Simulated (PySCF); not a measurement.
Species: Zr(eta5-pyrrolyl)Cl3, C4H4Cl3NZr (singlet state).
Geometry (PBE0-D3(BJ)/def2-SVP, Å), atoms numbered from 1 in this order:
```
atom  x, y, z in Å
Zr1   -0.1117   -0.3114   -1.2816
N2    -0.7465   -1.0664    0.8782
C3    -1.2111    0.2141    0.8393
C4    -0.1483    1.1413    0.8622
C5     1.0321    0.3709    0.9389
C6     0.6120   -0.9752    0.9545
H7    -2.2802    0.4210    0.7721
H8    -0.2245    2.2260    0.8056
H9     2.0583    0.7345    0.9529
H10    1.2332   -1.8718    0.9935
Cl11   2.0882   -0.3202   -2.1061
Cl12  -1.1375    1.5395   -2.2984
Cl13  -1.1334   -2.1546   -2.2890
```

Computed with PySCF 2.14.0, PBE0-D3(BJ)/def2-SVP geometry optimisation, gas phase, def2 core potentials past Kr.

Question: Which atoms are bound to Zr1, and at what distances?

Answer: 8 atoms: Cl13 2.336 Å, Cl12 2.348 Å, Cl11 2.349 Å, N2 2.374 Å, C6 2.442 Å, C3 2.446 Å, C5 2.589 Å, C4 2.590 Å. The nearest atom not counted as bound is H10, at 3.07 Å (others tie with it).

Question: List the angles at Zr1, the widest 15.

Answer: 
```csv
angle,degrees,distance of the outer atoms (Å)
C4–Zr1–Cl13,142.5,4.67
C5–Zr1–Cl13,140.4,4.64
C6–Zr1–Cl12,137.8,4.47
C3–Zr1–Cl11,136.6,4.45
N2–Zr1–Cl11,124.6,4.18
N2–Zr1–Cl12,121.9,4.13
C5–Zr1–Cl12,110.9,4.07
C3–Zr1–Cl13,110.3,3.92
C6–Zr1–Cl13,108.1,3.87
C4–Zr1–Cl11,107.8,3.99
Cl11–Zr1–Cl12,105.1,3.73
Cl11–Zr1–Cl13,104.8,3.71
Cl12–Zr1–Cl13,104.1,3.69
C6–Zr1–Cl11,92.5,3.46
N2–Zr1–Cl13,91.4,3.37
```

Question: Describe the arrangement about Zr1 in numbers.

Answer: Angles from 31.6° to 142.5°. Some of the bound atoms are bonded to each other. The Zr–C distances aren't all alike: 2.442 to 2.590 Å. The Zr–Cl distances aren't all alike: 2.336 to 2.349 Å.

Question: What are the other bond lengths?

Answer: N2–C3, N2–C6 1.363 Å; C3–C4, C5–C6 1.410 Å; C4–C5 1.412 Å. (A selection.)

Question: Give some angles away from the centre.

Answer: Zr1–N2–C3 76.5°, C3–N2–C6 106.2°, Zr1–C3–N2 70.7°, Zr1–C3–C4 79.4°, N2–C3–C4 111.1°, Zr1–C4–C3 68.2°, Zr1–C4–C5 74.2°, C3–C4–C5 105.8°.

Point group: near Cs, missed by 0.16 Å at most; the miss may be what the optimiser left on a soft mode. Charge 0, singlet. PBE0-D3(BJ)/def2-SVP frequencies: not computed here.

Cost: the PBE0-D3(BJ)/def2-SVP geometry optimisation behind this (13 atoms in its input) took 5.3 min of wall time on one thread of Arm Neoverse V1, with a peak memory of 0.78 GiB. The host was shared with other jobs, which can slow a run.
